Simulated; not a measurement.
Reactions of C4H12FNO2Zr, SMILES `CC[N](C)[Zr]([OH])([F])[O]C`.

Isolated molecules relaxed with PBE0-D4/def2-TZVP; ΔE leaves out vibrations. CCSD(T)/CBS is the MP2 limit (def2-TZVPP, def2-QZVPP) plus CCSD(T) − MP2 in def2-TZVPP, frozen cores. This one scheme is used for every species. Functionals use def2-TZVPP. B3LYP here is the variant with VWN-RPA as its local correlation; programs differ in this. def2 core potentials past Kr. For Se, Zr outer-core shells are correlated without core-valence functions, which leaves a few kJ/mol of doubt a bond. Scalar relativity is left out up to krypton. One conformer a species, not always the lowest.

| reaction | CCSD(T)/CBS(def2) (kJ/mol) |
| --- | --- |
| `CC[N](C)[Zr]([OH])([F])[O]C` + `CO[Si](Cl)(OC)[Se]C` → `C[O][Zr]([OH])([F])[Se]C` + `CCN(C)[Si](Cl)(OC)OC` | -38 |
| `CC[N](C)[Zr]([OH])([F])[O]C` + acetylene → `C#[C][Zr]([OH])([F])[O]C` + ethylmethylamine | ? |
| `CC[N](C)[Zr]([OH])([F])[O]C` + `C[SeH]` → `C[O][Zr]([OH])([F])[Se]C` + ethylmethylamine | ? |
| `CC[N](C)[Zr]([OH])([F])[O]C` + NH₃ → `C[O][Zr]([NH2])([OH])[F]` + ethylmethylamine | 12 |
| `CC[N](C)[Zr]([OH])([F])[O]C` + `[NH2][AlH2]` → `C[O][Zr]([NH2])([OH])[F]` + `CC[N](C)[AlH2]` | 18 |
| `CC[N](C)[Zr]([OH])([F])[O]C` + `C#[C][Al]([Cl])[Cl]` → `C#[C][Zr]([OH])([F])[O]C` + `CC[N](C)[Al]([Cl])[Cl]` | 2 |

(1) Fill in the missing values. (An estimate is asked.)

Largest T1 diagnostic: 0.017, for `C#[C][Zr]([OH])([F])[O]C`.

Answers

(1) Computed: `CC[N](C)[Zr]([OH])([F])[O]C` + acetylene → `C#[C][Zr]([OH])([F])[O]C` + ethylmethylamine: +34.4 kJ/mol; `CC[N](C)[Zr]([OH])([F])[O]C` + `C[SeH]` → `C[O][Zr]([OH])([F])[Se]C` + ethylmethylamine: -33.0 kJ/mol.

Wall-clock times of runs on species here (4 to 24 atoms): PBE0-D4/def2-TZVPP single point (14 runs), 0.4 to 19 s each on 2 to 6 threads, plus one NVIDIA H100 GPU for 7 of the runs; PBE0-D4/def2-TZVP vibrational analysis (9 runs), 6 s to 3 min each on 2 to 4 threads, plus one NVIDIA H100 GPU for 2 of the runs. They ran on AMD EPYC 7R13 or Arm Neoverse V2 (where recorded). Some hosts and some GPUs were shared with other jobs. The program was a development build.
